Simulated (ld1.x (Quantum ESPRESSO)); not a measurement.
# Pseudopotential generation for francium: TM semilocal, PBE, scalar-relativistic.

ld1.x (Quantum ESPRESSO) 7.5 input, shortened:

```
&input
   title='Fr', zed=87., rel=1, dft='PBE', iswitch=3,
   config='[Rn] 5f-2 6d-2 7s1 7p0'
 /
 &inputp
   pseudotype=1, tm=.true., lloc=2,
   nlcc=.true., new_core_ps=.true.
 /
4
7S  1  0   1.00   0.00  3.75  3.75  0.0
7P  2  1   0.00   0.00  4.10  4.10  0.0
5F  4  3  -2.00   0.05  4.25  4.25  0.0
6D  3  2  -2.00   0.20  4.25  4.25  0.0
 &test
   configts(1)='7s1 7p0'
 /
```

All-electron outer shells of the reference configuration (PBE, scalar-relativistic, ld1.x):

| shell | level (eV) | outermost node (bohr) | outermost maximum (bohr) |
| --- | --- | --- | --- |
| 6p | -12.21 | 1.01 | 1.93 |
| 7s | -2.17 | 2.12 | 4.58 |
| 7p | -0.61 | 2.81 | 7.00 |

Problem. Does the generator finish with these settings?

Solution. Yes, a potential is produced and its reference levels are reproduced.

Problem. Estimate the cutoffs (Ry, on a coarse ladder) from which the occupation-weighted sum of valence levels, in a spherical-Bessel basis at the reference potential, stays within 10 and 1 mRy of its value at 400 Ry.

Solution. 6 Ry and 6 Ry.

Problem. Tests: 7s0.5 7p0; 7s0 7p1. Which has the largest error in its energy relative to the reference configuration, and how large is it?

Solution. 7s0.5 7p0, with -4.0 meV (all-electron minus pseudo) on +1.53 eV.

Time and hardware: the run behind this took 0.8 s of wall time on one thread (processor not recorded).
